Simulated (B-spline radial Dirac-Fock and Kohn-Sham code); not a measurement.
**M3 emission of Cf⁴⁺**

System: californium as Cf⁴⁺, [Rn] 5f8, inside a Watson sphere of charge -4 and radius 2.7 Å (a model of the Madelung potential; inside it an electron's potential energy is raised by 21.3 eV).

Level of theory: one-electron (LDA, Dirac) transition rates at Dirac-Fock energies; a B-spline atomic structure program.

```
 line  multipole  energy (eV)  width (meV)  share (%)
M3-M4         E1        640.1        0.184     0.0893
M3-M5         E1        876.9         4.57       2.22
M3-N1         E1       3305.3         32.4       15.7
M3-N2         E2       3496.3        0.119     0.0578
M3-N3         E2       3829.4        0.101     0.0493
M3-N4         E1       4130.4         14.9       7.27
   Mγ         E1       4190.2          110       53.6
M3-N6         E2       4588.2        0.311      0.151
M3-N7         E2       4604.0         1.85      0.901
M3-O1         E1       4705.1         8.59       4.18
M3-O4         E1       4987.4         3.54       1.72
M3-O5         E1       5000.0         26.8       13.0
M3-P1         E1       5072.6         1.85      0.901
M3-O7         E2       5128.9        0.101     0.0494
```

The listed lines hold 100.0 % of the radiative rate. The radiative width is 0.206 eV in the length form and 0.205 eV in the velocity form; the two differ because the transition energies are not eigenvalue differences of the potential that gave the orbitals.

Values without a named source are computed, but for edge energies of neutral atoms, which are taken from tables.
